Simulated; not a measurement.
Abridged output of a molecular run:

```
Functional definition: HF
1813 factors; integrals over basis functions are off by at most 7.3e-4 eV
mean field evaluation 1: about -27668.6791 eV, gradient 3.3e1 eV
mean field evaluation 2: about -27668.8496 eV, gradient 3.3e1 eV
mean field evaluation 4: about -27672.3727 eV, gradient 4.0e0 eV
mean field evaluation 8: about -27672.4386 eV, gradient 3.3e-1 eV
mean field -27672.43905209 eV, -1016.9433781116 hartree, gradient 2.4e-6 eV, S^2 0.000000; 0 other end points of the search recorded, 0 dependent functions left out
16 core orbitals not correlated: weight in the atoms' cores, before any rotation towards them, 1.000 or more for the frozen orbitals, at most 0.000 for the correlated occupied ones
reference -27672.43905209 eV, -1016.9433781116 hartree; 19, 19 occupied and 245, 245 virtual orbitals, 1813 factors
second order -25.12564391 eV of doubles, -0.00000000 eV of singles
cycle   1  -25.61491162 eV  change   -4.9e-1 eV  update   1.2e-1
cycle   2  -26.32529885 eV  change   -7.1e-1 eV  update   3.6e-2
cycle   3  -26.45029022 eV  change   -1.2e-1 eV  update   1.8e-2
cycle   4  -26.43699166 eV  change    1.3e-2 eV  update   5.0e-3
cycle   5  -26.43604638 eV  change    9.5e-4 eV  update   2.2e-3
cycle   6  -26.43663545 eV  change   -5.9e-4 eV  update   6.3e-4
cycle   7  -26.43649038 eV  change    1.5e-4 eV  update   2.5e-4
cycle   8  -26.43654459 eV  change   -5.4e-5 eV  update   9.4e-5
cycle   9  -26.43657797 eV  change   -3.3e-5 eV  update   3.5e-5
perturbative correction -1.08068736 eV, -0.0397145278 hartree
Total energy: -27699.95631742 eV, -1017.9546189605 hartree
```

Its atoms:

Cartesian coordinates in Å:
```
C 0.634 0.901 1.086
C 0.114 0.125 0.131
Si 1.083 -0.344 -1.382
In -1.886 -0.542 0.446
Cl -2.649 0.328 2.498
H 0.084 1.188 1.981
H 1.650 1.292 1.014
H 0.370 0.115 -2.606
H 2.442 0.262 -1.342
H 1.203 -1.825 -1.473
H -3.045 -1.501 -0.354
```

(1) Which basis set was used?
A. def2-QZVPP
B. cc-pV(D+d)Z
C. def2-SVP
D. def2-TZVPP

(2) Write the keys of the input that set method, charge and spin (a neutral closed shell needs none for the last two).

Answers

(1) D. It gives 280 functions.

(2) 
```yaml
correlation: {method: ccsd_t}
```

Wall-clock times of runs on this molecule (11 atoms): CCSD(T)/def2-SVP single point, 3 s; CCSD(T)/def2-TZVPP single point, 87 s. They ran on 4 threads of AMD EPYC 9R45. The hosts were shared with other jobs. The program was a development build.
